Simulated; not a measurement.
Reactions of CH4Cl2InN, SMILES `C[NH][In]([Cl])[Cl]`.

Program: an electronic-structure code. Geometries: PBE0-D4/def2-TZVP. ΔE: electronic, gas phase. CBS: MP2 limit from def2 TZ/QZ plus the TZ coupled-cluster correction, frozen cores. This one scheme is used for every species. Elements past krypton have def2 core potentials. For In, Se, Sn outer-core shells are correlated without core-valence functions, which leaves a few kJ/mol of doubt a bond. Scalar relativity is left out up to krypton. Each species was taken in one conformer, which may not be the lowest.

(1) Order these by ΔE at CCSD(T)/CBS, lowest first. (Estimate.)
A. `C[NH][In]([Cl])[Cl]` + HCl → `[Cl][In]([Cl])[Cl]` + CH₃NH₂
B. `C[NH][In]([Cl])[Cl]` + NH₃ → `[NH2][In]([Cl])[Cl]` + CH₃NH₂
C. `C[NH][In]([Cl])[Cl]` + H₂Se → `[Cl][In]([Cl])[SeH]` + CH₃NH₂
D. `C[NH][In]([Cl])[Cl]` + `[SH][Sn][SH]` → `C[S][Sn][SH]` + `[NH2][In]([Cl])[Cl]`
E. `C[NH][In]([Cl])[Cl]` + `CN[SiH2]Cl` → `CCN[SiH2]Cl` + `[NH2][In]([Cl])[Cl]`

Largest T1 diagnostic: 0.016, for `[SH][Sn][SH]`.

## Answers

(1) C (-23.8 kcal/mol), A (-21.4 kcal/mol), E (-12.3 kcal/mol), D (-7.4 kcal/mol), B (+0.5 kcal/mol).

Wall-clock times of runs on species here: PBE0-D4/def2-TZVP vibrational analysis (10 runs), 1.5 s to 3 min each. They ran on 2 to 4 threads of various AMD EPYC, Arm Neoverse and Intel Xeon processors (where recorded). Some shared hosts; development build.
